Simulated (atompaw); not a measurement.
Pseudopotential generation for titanium (Ti): PAW (atompaw), LDA (PW92), scalar-relativistic.

atompaw 4.2.0.5 was run on this input:

```
Ti 22
LDA-PW scalarrelativistic loggrid 1500 logderivrange -8 5 326
4 4 3 0 0 0
4 0 0
4 1 0
3 2 2
0 0 0
c
c
v
v
c
v
v
v
2
1.60 1.35 1.30 1.35
n
n
y
-1.1
n
custom polynom vanderbiltortho sinc
3 -0.5 ultrasoft
1.40
1.60
1.40
1.60
1.25
1.25
PWSCFOUT
UPFDX 0.0125d0 UPFXMIN -7.d0 UPFZMESH 22.d0
END
```

Command:

```bash
atompaw < Ti.input > Ti.log
```

Resulting log (summary file):

```
Completed calculations for Ti (AE)

 Exchange-correlation type: LDA, Perdew-Wang correlation

 Radial integration grid is logarithmic
 r0 =   3.7230371E-04 h =   8.1906817E-03   n =      1500 rmax =   8.0000000E+01

 Scalar relativistic calculation

 AEatom converged in  26 iterations
   nz     =  22.00
   delta  =       5.085430030838E-17

 All Electron Orbital energies:
  n  l      occupancy      energy
  1  0      2.0000000E+00 -3.5811232E+02
  2  0      2.0000000E+00 -4.0528677E+01
  3  0      2.0000000E+00 -5.7523380E+00
  4  0      0.0000000E+00 -1.2442746E+00
  2  1      6.0000000E+00 -3.3806248E+01
  3  1      6.0000000E+00 -4.0253593E+00
  4  1      0.0000000E+00 -9.0710257E-01
  3  2      2.0000000E+00 -1.4646278E+00

 Total energy
   Total                    :    -1701.88208779478782

 ---
 Completed calculations for Ti (SC)

 Exchange-correlation type: LDA, Perdew-Wang correlation

 Radial integration grid is logarithmic
 r0 =   3.7230371E-04 h =   8.1906817E-03   n =      1500 rmax =   8.0000000E+01

 Scalar relativistic calculation

 SCatom converged in   1 iterations
   nz     =  22.00
   delta  =       9.238336582566E-19

 Valence Electron Orbital energies:
  n  l      occupancy      energy
   3  0      2.0000000E+00 -5.7523380E+00
   4  0      0.0000000E+00 -1.2442746E+00
   3  1      6.0000000E+00 -4.0253593E+00
   4  1      0.0000000E+00 -9.0710257E-01
   3  2      2.0000000E+00 -1.4646278E+00

 Total energy
   Total                    :    -1701.88208779539127
   Valence                  :     -177.88259164138930

 PAW parameters:
       lmax =            2
         rc =    1.6077642859252728
        irc =         1023
   rc_shape =    1.3536393684579595
    rc_vloc =    1.3099970778267238
    rc_core =    1.3536393684579595
   Vloc: Non norm-conserving form with l= 3;e=  -5.0000E-01
   Projector type: polynomial pseudization + Vanderbilt ortho.
   Sinc^2 compensation charge shape zeroed at   1.3536E+00

 Number of basis functions     6
 No.   n  nodes  l      Energy         Cp coeff         Occ
  1    3    2    0   -0.5752338E+01  0.4644500E+01  0.2000000E+01
  2    4    3    0   -0.1244275E+01  0.3183259E+02  0.0000000E+00
  3    3    1    1   -0.4025359E+01  0.2140922E+01  0.6000000E+01
  4    4    2    1   -0.9071026E+00  0.3877626E+02  0.0000000E+00
  5    3    0    2   -0.1464628E+01  0.6393388E+04  0.2000000E+01
  6  999    1    2   -0.1100000E+01  0.1577834E+04  0.0000000E+00

 Eigenvalues of overlap operator (in the basis of projectors):
    1        5.66991068E-01
    2        7.72793579E-01
    3        1.18764819E+00
    4        7.81796903E+01
    5        2.34176329E+03
    6        1.19966949E+04

 Orbital leakage outside PAW augmentation regions
   orb  is_core?  %out_of_sphere
   1 0    T           0.00
   2 0    T           0.00
   3 0    F           7.19
   4 0    F          92.93
   2 1    T           0.00
   3 1    F          12.02
   4 1    F          94.80
   3 2    F          33.08

 Summary of PAW energies
   Total valence energy     :   -177.88262510045405
   Smooth energy            :     61.23307187774969
   One center               :   -239.11569697820374
   Smooth kinetic           :     42.71379085257161
   Vloc energy              :     -4.97129892876683
   Smooth exch-corr         :    -13.26190601563161
   One-center xc            :    -66.12438273614080
```

The run took about 1.4 s on one core of a shared server CPU.
